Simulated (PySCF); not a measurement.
**Spinor energies of Es⁷⁶⁺ (einsteinium, charge +76)**

Start: [Ar] 3d5; 3d3/2 filled at m_j = -3/2, -1/2, +1/2, +3/2; 3d5/2 filled at m_j = +5/2. Calculated with PySCF 2.14 in an uncontracted even-tempered set (15 s from 30 bohr⁻², ratio 2.8; 13 p from 39 bohr⁻², ratio 2.8; 8 d from 39 bohr⁻², ratio 2.8; 3 f from 130 bohr⁻², ratio 3): generalised Hartree-Fock with the X2C-1e Hamiltonian and a Gaussian nucleus; one run each with spin-orbit coupling (SO) switched off, then screened by Boettger's factors.

```csv
spinor shell,electrons,"ε, spin-free (eV)","ε, screened SO (eV)",weight of nominal j (screened SO),"rms radius, screened SO (bohr)"
1s1/2,2,-145526.5,-145388.2,1.000,0.0136
2s1/2,2,-33011.1,-32960.6,1.000,0.0549
2p1/2,2,-27903.0,-32101.7,1.000,0.0456
3s1/2,2,-12496.3,-12480.4,1.000,0.137
3p1/2,2,-11040.2,-12140.7,1.000,0.129
3p3/2,4,-11040.2,-10652.2,1.000,0.148
3d3/2,4,-10069.1,-10211.7,0.999,0.125
3d5/2,1,-10069.1,-9916.3,1.000,0.130
```

Task: Where does 2p3/2 lie, and what is the 2p spin-orbit splitting (screened SO)?

Result: At -26479.3 eV, 5622.4 eV above 2p1/2.

```json
{"quantity": "E (hartree)", "spin-free": "-27229.13404", "screened SO": "-27384.16273"}
{"quantity": "M_J", "spin-free": "5/2", "screened SO": "5/2"}
{"quantity": "⟨J²⟩", "spin-free": "8.750", "screened SO": "8.751"}
{"quantity": "⟨L²⟩", "spin-free": "0.000", "screened SO": "7.445"}
{"quantity": "⟨S²⟩", "spin-free": "8.750", "screened SO": "2.686"}
```

Each row is a mean over spinors that exchange with the open shell spreads, by up to 39.559 eV (3p3/2).

Breit and QED terms are absent; they matter most for the inner s and p1/2 levels.

Densities and radii are taken from the X2C orbitals without a picture-change correction, which distorts them close to the nucleus.

Without spin-orbit coupling the j labels of p, d and f shells carry no meaning; the spin-free column gives the mean over the occupied spinors of each nl shell.

Timing: of two timed runs behind this, the shorter took 7.9 s of wall time and the longer 17 s, on one thread of Arm Neoverse N1. The hosts were shared with other jobs, which can slow a run. Work shared with other runs, such as the integrals, isn't counted.
